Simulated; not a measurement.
# Match the barriers

Saddle point of C₂H₉NSi, closed shell (C₂H₆Si (C[Si]C) + NH₃ → C₂H₉NSi (C[SiH](C)N); bonds formed: Si1–H4; dative contacts that become bonds: Si1–N5; bonds broken: H4–N5), PBE0-D4/def2-TZVP structure:

```
13
angstrom
Si -0.6367 0.2440 0.3148
C 0.8467 1.2055 0.9706
C -0.2159 -1.5842 0.4812
H -1.7284 0.5129 -0.8797
N -0.5940 0.3914 -1.5841
H 1.7664 0.8454 0.4953
H 0.7522 2.2773 0.7845
H 0.9439 1.0668 2.0517
H 0.7729 -1.7981 0.0576
H -0.9557 -2.2111 -0.0224
H -0.2010 -1.8820 1.5331
H -0.3162 -0.3661 -2.2010
H -0.4338 1.2981 -2.0013
```

Basis: def2-TZVPP, with def2-QZVPP for the basis limit; cores frozen in the correlated methods. Extrapolation: Hartree–Fock as exp(−7.88 √X), correlation as X^−2.97. Four methods, as single points on the PBE0-D4 structures, gave these electronic barriers from the start structure: 0.990, 1.162, 1.542, 1.892 eV.

Question: The methods were, in alphabetical order, BHLYP-D4, HF, r2SCAN-D4, SPW92. Which gave which? (Judge from chemistry; the calculation decides.)

Answer: The calculation gives: SPW92 0.990; r2SCAN-D4 1.162; BHLYP-D4 1.542; HF 1.892 eV. For comparison, CCSD(T) at an estimated basis limit (MP2 extrapolated from triple and quadruple zeta, plus CCSD(T) − MP2 in triple zeta) gives 1.401 eV.

No T1 diagnostic of these runs exceeds 0.012. The restricted Hartree–Fock reference is unstable towards an unrestricted one at one or more of these structures.

Losses and insertions of silylenes and their heavier kin drive the gas-phase chemistry of silicon and germanium vapour deposition.

For scale, one of the runs: CCSD(T)/def2-TZVPP, 261 basis functions, launched by `dft run in.yaml --threads 4 --pin off --events-out ev --progress --plain --max-ram 9574MiB`. Hardware: 4 CPU threads of an Arm Neoverse V1, shared host. Wall time 2.3 min; peak host memory 6.2 GiB.
